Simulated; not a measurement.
Consider the atomization: `OC1([SiH3])CC1` → 3 C• + 8 H• + O• + Si•.

Program: an electronic-structure code. Geometries: PBE0-D4/def2-TZVP. ΔE: electronic, gas phase. CBS: MP2 limit from def2 TZ/QZ plus the TZ coupled-cluster correction, frozen cores. This one scheme is used for every species, atoms too. Functionals use def2-TZVPP. B3LYP here is the variant with VWN-RPA as its local correlation; programs differ in this. Open shells (•) are unrestricted, without spin–orbit coupling. Spin–orbit coupling would lower the free atoms: a little for C, O, Si. Each species was taken in one conformer, which may not be the lowest.

| level | ΔE (kJ/mol) | difference from CCSD(T)/CBS |
| --- | --- | --- |
| PBE-D4 | 4945.1 | 90.0 |
| r2SCAN-D4 | 4868.3 | 13.2 |
| PBE0-D4 | 4873.4 | 18.3 |
| B3LYP-D4 | 4848.6 | -6.5 |
| ωB97X-V | 4877.8 | 22.7 |
| ωB97M-V | 4872.4 | 17.3 |
| B2PLYP | 4798.3 | -56.8 |
| PBE | 4919.1 | 64.0 |
| r2SCAN | 4861.8 | 6.7 |
| PBE0 | 4851.5 | -3.6 |
| B3LYP | 4806.8 | -48.3 |
| HF/def2-TZVPP | 3549.9 | -1305.2 |
| MP2/def2-TZVPP | 4802.2 | -52.9 |
| SCS-MP2/def2-TZVPP | 4785.5 | -69.6 |
| CCSD/def2-TZVPP | 4669.3 | -185.8 |
| CCSD(T)/def2-TZVPP | 4736.2 | -118.9 |
| HF/def2-QZVPP | 3555.8 | -1299.3 |
| MP2/def2-QZVPP | 4872.4 | 17.3 |
| SCS-MP2/def2-QZVPP | 4864.5 | 9.4 |
| HF/CBS(def2) | 3556.7 | -1298.4 |
| MP2/CBS(def2) | 4921.1 | 66.0 |
| CCSD/CBS(def2) | 4788.2 | -66.9 |
| CCSD(T)/CBS | 4855.1 | 0 |

Largest T1 diagnostic among the species: 0.012.

The D4 term adds +41.8 kJ/mol with B3LYP and +21.9 kJ/mol with PBE0; it sums over pairs of atoms, weighted by their polarisabilities, and B3LYP, whose exchange is more repulsive, gets the larger term. From PBE to PBE0 (25 % exact exchange), in def2-TZVPP and without D4, ΔE moves by −67.6 kJ/mol: exact exchange takes away binding that semilocal exchange gives to molecules. In def2-TZVPP, CCSD(T) changes the Hartree–Fock value by +1186.3 kJ/mol (the triples alone add +66.9 kJ/mol) and MP2 changes it by +1252.3 kJ/mol; breaking electron pairs costs correlation energy, which Hartree–Fock lacks.

For atomizations the MP2-based limit and the directly extrapolated one differ by several kJ/mol either way, and by 10 to 25 for some Ge, Se and Sn compounds, so smaller differences from it don't rank the levels.

Wall-clock times of runs on species here (13 atoms): PBE-D4/def2-TZVPP single point, 1.8 s; r2SCAN-D4/def2-TZVPP single point, 3.1 s; B3LYP-D4/def2-TZVPP single point, 3.7 s; wB97M-V/def2-TZVPP single point, 7.5 s; PBE0-D4/def2-TZVP relaxation, 18 s; CCSD(T)/def2-TZVPP single point, 1.8 min. They ran on 4 threads of Intel Xeon Platinum 8488C. The hosts were shared, and the program was a development build.
